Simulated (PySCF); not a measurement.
# Assignment exercise: C4H10N2OSi3

Geometry:
```tsv
atom	x (Å)	y (Å)	z (Å)
N1	3.012	2.229	1.046
C2	2.603	1.239	0.637
Si3	1.920	-0.360	-0.069
C4	3.395	-0.985	-1.136
O5	3.882	-2.081	-1.036
C6	0.561	-0.030	-1.300
C7	-0.770	0.085	-1.165
N8	-1.568	0.084	-0.051
Si9	-1.010	0.492	1.562
Si10	-3.282	-0.212	-0.332
H11	1.719	-1.284	1.046
H12	3.798	-0.284	-1.902
H13	0.902	0.010	-2.329
H14	-1.344	0.179	-2.084
H15	-0.627	-0.735	2.261
H16	-2.163	1.105	2.220
H17	0.077	1.451	1.429
H18	-3.926	1.056	-0.683
H19	-3.805	-0.777	0.905
H20	-3.381	-1.170	-1.432
```

[PySCF 2.14: GIAO PBE0/pcSseg-1 shieldings; geometry: GFN2-xTB; fast rotation and ring inversion assumed for equivalent nuclei; no solvent model; non-relativistic; one conformer]

Referencing at the same level of theory: TMS for ¹³C (σref 186.93) and ¹H (σref 31.72).

(1) Assign these signals to the numbered atoms. ¹³C{¹H} NMR (computed): δ 238.5 (CH), 167.0 (CH), 126.4 (C), 83.4 (CH).

(2) Assign these signals to the numbered atoms. ¹H NMR (600 MHz, computed): δ 12.00 (d, 1H), 7.09 (d, 1H), 4.95 (s, 6H), 4.85 (m, 1H), 4.36 (m, 1H).

## Answers

(1) 
238.5 → C4, carbonyl carbon
167.0 → C7, alkene carbon bearing nitrogen: an sp2 carbon further deshielded by the attached heteroatom
126.4 → C2, nitrile carbon: C≡N carbons fall here, among the sp2 signals but without a proton
83.4 → C6, β carbon of an enol-ether or enamine type C=C: the O or N lone pair pushes π density onto this β carbon and shields it

(2) 
```tsv
δ (ppm)	atoms	environment	reason
12.00	H12	hydrogen on a carbonyl carbon	–
7.09	H14	hydrogen on an alkene carbon bearing nitrogen	a vinylic proton, deshielded by the sp2 carbon and the C=C anisotropy
4.95	H15/H16/H17/H18/H19/H20	hydrogen on a silicon bonded to N	–
4.85	H11	hydrogen on a silicon bonded to 3 C	–
4.36	H13	hydrogen on a β carbon of an enol-ether or enamine type C=C	lone-pair donation from O or N shields it, upfield of ordinary alkene protons
```

H15/H16/H17/H18/H19/H20 and H11 lie closer than the usual error of such a calculation, so a measured spectrum could show them in the other order.

Shifts are as computed. Against solution values, carbons near 30 ppm lie about +3 ppm off and those near 130 ppm about +5 ppm. Of 1211 compounds with measured shifts, 218 miss one by over three times the rms of a fit or turn the order of signals round; such compounds aren't used in these exercises. No couplings were computed; multiplicities are counted from neighbouring protons, with m where these are inequivalent, close in shift, in a saturated or five-membered ring or joined by F or P, and br s for small geminal =CH2 splittings.

The PBE0/pcSseg-1 NMR shielding run behind this (20 atoms in its input) needed 3.5 min on one thread of Intel Xeon at 2.5 GHz, with a peak memory of 1.1 GiB. The host was shared, so the time is rough.
